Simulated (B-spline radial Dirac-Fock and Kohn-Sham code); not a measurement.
Z = 106 (seaborgium), transition energy 105 keV. The computed values come from a radial finite-basis atomic code: a Dirac-Hartree-Slater potential of the neutral atom with a Latter tail (no hole, which puts coefficients of high multipoles low close above an edge), finite nucleus with surface currents. The K shell is not open to conversion at this energy. Subshells that would emit electrons below 1 keV are left out.

Problem. A pure transition shows α(L) = 26.3, L1/L2 = 0.0722 and L1/L3 = 0.142. What is its multipolarity?
A. E2
B. E4
C. M3
D. M2
E. M1
F. E3
G. E1
H. M4

Solution. A. For comparison, α(L), L1/L2, L1/L3 are E1 0.121, 1.03, 1.47; E3 521, 0.0540, 0.133; E4 5720, 0.0448, 0.114; M1 13.3, 6.09, 356; M2 164, 8.93, 3.73; M3 2510, 7.95, 0.479; M4 33700, 6.81, 0.166.
